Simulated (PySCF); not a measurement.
Al(H)(Me)2(OH2) (C2H9AlO), SMILES O.[AlH]([CH3])[CH3] (of its parts, which are bonded in the computed structure), neutral, multiplicity 1.

Geometry optimised at ωB97X-D3(BJ)/def2-SVP. The structure was generated by enumeration; whether it is a known compound was not checked.

Calculation: PBE/def2-TZVP in PySCF.

Isolated molecule, no solvent.

```yaml
total_energy: -399.03143 hartree
highest_occupied_level: -5.78 eV
lowest_empty_level: -1.31 eV
orbital_gap: 4.46 eV
dipole_moment: 4.12 D
quadrupole, principal values (traceless, Buckingham form, about the centre of nuclear charge): -8.75, -5.30, 14.05 D·Å
mean_static_polarisability: 63.1 bohr³ (9.34 Å³)
polarisability_principal_values: 57.0, 62.9, 69.3 bohr³
```
